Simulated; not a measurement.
CH₂BrNSi, SMILES `Br[SiH]1C=N1`. The species carries charge 0 and has multiplicity 1.

```csv
atom,x (Å),y (Å),z (Å)
Br1,-2.254,1.090,-0.363
Si2,-0.480,0.077,0.437
C3,0.862,-0.442,-0.583
N4,1.127,0.678,-0.013
H5,-0.726,-0.391,1.808
H6,1.471,-1.012,-1.286
```

(1) What are the harmonic wavenumbers in cm⁻¹ at PBE0-D4/def2-TZVP (finite differences of forces, unscaled)? (An estimate is asked.)

(2) Is this a minimum?

(3) Give the ideal-gas thermochemistry at 298.15 K and 1 bar (rigid rotor, harmonic oscillator; point group C1, symmetry number 1).

(4) And at 400, 500, 600, 800 and 1000 K?

Results:

(1) The program gave: 194, 235, 427, 558, 719, 797, 846, 860, 1182, 1567, 2303, 3116.

(2) Yes, all 12 modes are real.

(3) Zero-point energy 76.6 kJ/mol; H(298) − E = 91.4 kJ/mol; entropy 306.6 J/(mol·K), of which translation 170.1, rotation 110.0, vibration 26.4; G(298) − E = 0.0 kJ/mol.

(4) 
```csv
T (K),H − E (kJ/mol),S (J/mol/K),G − E (kJ/mol)
400,99.3,329.1,-32.4
500,108.0,348.5,-66.3
600,117.4,365.7,-102.0
800,137.9,395.1,-178.2
1000,159.9,419.7,-259.7
```

Wall-clock times of runs on this molecule (6 atoms): PBE0-D4/def2-TZVP relaxation, 22 s; PBE0-D4/def2-TZVP vibrational analysis, 79 s. They ran on 2 threads of Intel Xeon Platinum 8559C. The hosts were shared, so the times are rough. The program was a development build.
